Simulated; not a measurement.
**What each rung costs, and what it gives**

The pair of C2H3O2⁻ (SMILES CC(=O)[O-], atoms 1–7) and C3H3N (SMILES C=CC#N, atoms 8–14), both closed shells, in one local arrangement (a lower one may exist), relaxed at PBE0-D4/def2-TZVPD:

C1  (0.169, -0.274, -3.033)
C2  (0.192, -0.154, -1.499)
O3  (1.229, -0.555, -0.925)
O4  (-0.846, 0.313, -0.976)
H5  (-0.372, -1.188, -3.301)
H6  (1.179, -0.341, -3.440)
H7  (-0.369, 0.567, -3.477)
C8  (0.759, -0.171, 2.116)
C9  (-0.469, 0.337, 2.021)
C10  (-1.224, 0.723, 3.162)
N11  (-1.854, 1.043, 4.076)
H12  (1.245, -0.316, 3.076)
H13  (1.259, -0.438, 1.183)
H14  (-0.900, 0.456, 1.016)
(Å)

Interaction energies are counterpoise-corrected; the time is that of the whole pair.

Basis: as named in each row; cores frozen in the correlated methods. B3LYP uses VWN-RPA correlation. Extrapolation: Hartree–Fock as exp(−7.88 √X), correlation as X^−2.97.

Times are rough, for one single point on 2 threads of a shared host (AMD EPYC 7R13), with one NVIDIA H100 (or a share of it) where marked.

The estimate by CCSD(T) at an estimated basis limit (MP2 extrapolated from triple and quadruple zeta, plus CCSD(T) − MP2 in triple zeta) is -20.37 kcal/mol.

```json
{"method": "HF", "basis": "STO-3G", "time (s)": "under 1", "interaction energy (kcal/mol)": "-11.23", "method less estimate": "9.14"}
{"method": "SPW92", "basis": "def2-SVP", "time (s)": "1", "interaction energy (kcal/mol)": "-26.23", "method less estimate": "-5.86"}
{"method": "B3LYP-D4", "basis": "6-31G", "time (s)": "2", "interaction energy (kcal/mol)": "-22.40", "method less estimate": "-2.03"}
{"method": "PBE-D4", "basis": "STO-3G", "time (s)": "2", "interaction energy (kcal/mol)": "-26.93", "method less estimate": "-6.55"}
{"method": "PBE-D4", "basis": "def2-SVP", "time (s)": "2", "interaction energy (kcal/mol)": "-21.92", "method less estimate": "-1.55"}
{"method": "PBE0-D4", "basis": "def2-SVP", "time (s)": "2", "interaction energy (kcal/mol)": "-22.08", "method less estimate": "-1.71"}
{"method": "PBE-D4", "basis": "def2-TZVPPD", "time (s)": "2 (H100)", "interaction energy (kcal/mol)": "-21.28", "method less estimate": "-0.91"}
{"method": "B3LYP-D4", "basis": "def2-TZVPPD", "time (s)": "3 (H100)", "interaction energy (kcal/mol)": "-21.01", "method less estimate": "-0.64"}
{"method": "PBE0-D4", "basis": "def2-TZVPPD", "time (s)": "4 (H100)", "interaction energy (kcal/mol)": "-21.51", "method less estimate": "-1.14"}
{"method": "r2SCAN-D4", "basis": "def2-TZVPPD", "time (s)": "4 (H100)", "interaction energy (kcal/mol)": "-21.37", "method less estimate": "-1.00"}
{"method": "BLYP-D4", "basis": "def2-TZVPPD", "time (s)": "4 (H100)", "interaction energy (kcal/mol)": "-20.34", "method less estimate": "0.03"}
{"method": "revPBE-D4", "basis": "def2-TZVPPD", "time (s)": "5 (H100)", "interaction energy (kcal/mol)": "-20.00", "method less estimate": "0.37"}
{"method": "B2PLYP", "basis": "def2-TZVPPD", "time (s)": "6 (H100)", "interaction energy (kcal/mol)": "-19.09", "method less estimate": "1.28"}
{"method": "HSE06-D4", "basis": "def2-TZVPPD", "time (s)": "6 (H100)", "interaction energy (kcal/mol)": "-21.47", "method less estimate": "-1.10"}
{"method": "wB97X-V", "basis": "def2-TZVPPD", "time (s)": "6 (H100)", "interaction energy (kcal/mol)": "-20.57", "method less estimate": "-0.19"}
{"method": "wB97M-V", "basis": "def2-SVP", "time (s)": "7", "interaction energy (kcal/mol)": "-20.81", "method less estimate": "-0.44"}
{"method": "wB97M-V", "basis": "def2-TZVPPD", "time (s)": "7 (H100)", "interaction energy (kcal/mol)": "-20.62", "method less estimate": "-0.25"}
{"method": "CCSD(T)", "basis": "def2-SVP", "time (s)": "8 (H100)", "interaction energy (kcal/mol)": "-17.04", "method less estimate": "3.33"}
{"method": "B97M-V", "basis": "def2-TZVPPD", "time (s)": "9 (H100)", "interaction energy (kcal/mol)": "-20.85", "method less estimate": "-0.47"}
{"method": "MP2", "basis": "def2-QZVPPD", "time (s)": "18 (H100)", "interaction energy (kcal/mol)": "-19.81", "method less estimate": "0.56"}
{"method": "CCSD(T)", "basis": "def2-TZVPPD", "time (s)": "56 (H100)", "interaction energy (kcal/mol)": "-19.50", "method less estimate": "0.88"}
```

T1 diagnostic: at most 0.018. The restricted Hartree–Fock reference is unstable towards an unrestricted one at one or more of these structures.
